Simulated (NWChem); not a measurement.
# C3H12AsIn; SMILES of its parts [AsH3].[CH3][In]([CH3])[CH3]

```xyz
17

In    -0.0004    -0.9510     0.0001
C      1.0839    -1.1224     1.8889
H      2.0802    -0.6585     1.8294
H      1.2269    -2.1880     2.1314
H      0.5280    -0.6639     2.7208
C      1.0958    -1.1251    -1.8816
H      0.5409    -0.6768    -2.7195
H      1.2495    -2.1910    -2.1161
H      2.0877    -0.6524    -1.8193
C     -2.1780    -1.1240    -0.0066
H     -2.4588    -2.1897    -0.0093
H     -2.6200    -0.6615    -0.9021
H     -2.6255    -0.6645     0.8877
As    -0.0001     2.0831    -0.0004
H      1.2939     2.8751    -0.0070
H     -0.6397     2.8768     1.1234
H     -0.6519     2.8780    -1.1162
```
Atoms are numbered in this order, from 1.

All runs: NWChem. Coordinates come from a PBE0/def2-SVP (def2 core potentials past Kr) optimisation. No frequency run checked for a minimum.

For level PBE0/STO-3G, non-relativistic:

| Item | Result |
|---|---|
| highest occupied level (eV) | -3.47 |
| orbital gap (eV) | 8.04 |
| dipole (D) | 4.40 |

**Question.** How do the values read with level PBE0/3-21G, non-relativistic instead?

**Answer.** The highest occupied level (eV) is -6.33. The orbital gap (eV) is 6.67. The dipole (D) is 2.85.
